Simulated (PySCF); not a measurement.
# How methods differ on the ionisation energy of Rf⁹⁷⁺

Rf⁹⁷⁺ [He] 2s2 2p3 [2p1/2^2 2p3/2^1, M_J = 3/2] → Rf⁹⁸⁺ [He] 2s2 2p2 [2p1/2^2, M_J = 0], as a difference of total energies. Computed with PySCF 2.14 in an uncontracted even-tempered set (16 s from 110 bohr⁻², ratio 2.4; 14 p from 140 bohr⁻², ratio 2.4; 5 d from 460 bohr⁻², ratio 2.6; 4 f from 690 bohr⁻², ratio 2.6), with the two-component X2C-1e Hamiltonian. Correlated levels: nothing frozen; the 26 highest virtual spinors dropped. "Screened" scales the spin-orbit matrix elements by Boettger's factors to mimic the two-electron term; Breit and QED terms are absent.

| method | ionisation energy (eV) |
| --- | --- |
| GHF (spin-free) | 36563.7 |
| GMP2 (spin-free) | 36564.5 |
| GHF (screened spin-orbit) | 34649.5 |
| GMP2 (screened spin-orbit) | 34650.5 |

For this ion Breit and QED terms and the two-electron picture change, all absent here, outweigh the correlation shift from GHF to GMP2.

The spin-free rows relax to the high-spin LS determinant and lack the spin-orbit shift.

The labels give the starting determinants; with spin-orbit coupling the two ends relaxed to ⟨J²⟩ = 3.75, ⟨L²⟩ = 2.69, ⟨S²⟩ = 1.47 and ⟨J²⟩ = 0.00, ⟨L²⟩ = 1.33, ⟨S²⟩ = 1.33.

For comparison: 34600 ± 400 eV (theoretical estimate listed by NIST; NIST Atomic Spectra Database, ionization energies).
